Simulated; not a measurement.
Results of a calculation; reference values are marked as such.
Question: Isoelectronic series with 27 electrons, each ion in its NIST ground configuration. Level of theory: Dirac Kohn-Sham, PBE, spin-unpolarised, spherical densities, finite nucleus; open shells fill j = l - 1/2 first; Fermi nuclear charge, rms radius of each element as measured or else 0.836 A^(1/3) + 0.57 fm (a radial shooting solver on a logarithmic mesh with Libxc functionals). Total energies (hartree) and mean radii <r> (bohr) (* marks an orbital that is empty in some or all of the ions):

| ion | configuration | E (hartree) | 4s1/2* | 3d5/2 | 3d3/2 |
|---|---|---|---|---|---|
| Co | [Ar] 3d7 4s2 | -1393.18236 | 2.894 | 1.075 | 1.068 |
| Zn3+ | [Ar] 3d9 | -1793.55040 | 2.009 | 0.8224 | 0.8175 |
| As6+ | [Ar] 3d9 | -2250.24725 | 1.519 | 0.6355 | 0.6320 |
| Kr9+ | [Ar] 3d9 | -2763.36488 | 1.240 | 0.5264 | 0.5232 |
| Mo15+ | [Ar] 3d9 | -3961.01337 | 0.9183 | 0.3972 | 0.3942 |
| Rh18+ | [Ar] 3d9 | -4647.00824 | 0.8146 | 0.3548 | 0.3518 |
| Cd21+ | [Ar] 3d9 | -5392.29163 | 0.7322 | 0.3209 | 0.3178 |
| Sb24+ | [Ar] 3d9 | -6197.89513 | 0.6649 | 0.2931 | 0.2899 |
| Xe27+ | [Ar] 3d9 | -7064.96512 | 0.6087 | 0.2698 | 0.2665 |
| La30+ | [Ar] 3d9 | -7994.7912 | 0.5610 | 0.2500 | 0.2466 |
| Eu36+ | [Ar] 3d9 | -10048.5462 | 0.4841 | 0.2180 | 0.2144 |
| Dy39+ | [Ar] 3d9 | -11175.8343 | 0.4525 | 0.2050 | 0.2012 |
| Tm42+ | [Ar] 3d9 | -12372.6614 | 0.4245 | 0.1934 | 0.1895 |
| Hf45+ | [Ar] 3d9 | -13641.1187 | 0.3994 | 0.1830 | 0.1790 |
| Re48+ | [Ar] 3d9 | -14983.7710 | 0.3768 | 0.1737 | 0.1696 |
| Pt51+ | [Ar] 3d9 | -16403.2745 | 0.3562 | 0.1653 | 0.1610 |
| Tl54+ | [Ar] 3d9 | -17902.7379 | 0.3375 | 0.1576 | 0.1532 |
| Po57+ | [Ar] 3d9 | -19485.5403 | 0.3203 | 0.1507 | 0.1461 |
| Fr60+ | [Ar] 3d9 | -21155.5004 | 0.3044 | 0.1443 | 0.1396 |
| Th63+ | [Ar] 3d9 | -22917.2382 | 0.2897 | 0.1384 | 0.1335 |
| Np66+ | [Ar] 3d9 | -24776.3329 | 0.2760 | 0.1329 | 0.1280 |
| Cm69+ | [Ar] 3d9 | -26737.5910 | 0.2632 | 0.1279 | 0.1228 |

Estimate the row of Nd33+ ([Ar] 3d9).

Answer: E (hartree) -8988.8015; 4s1/2* 0.5199; 3d5/2 0.2329; 3d3/2 0.2294.

Timing: 23 timed runs behind this took 0.11 to 0.13 s of wall time each (median 0.12 s), on one thread (processor not recorded).
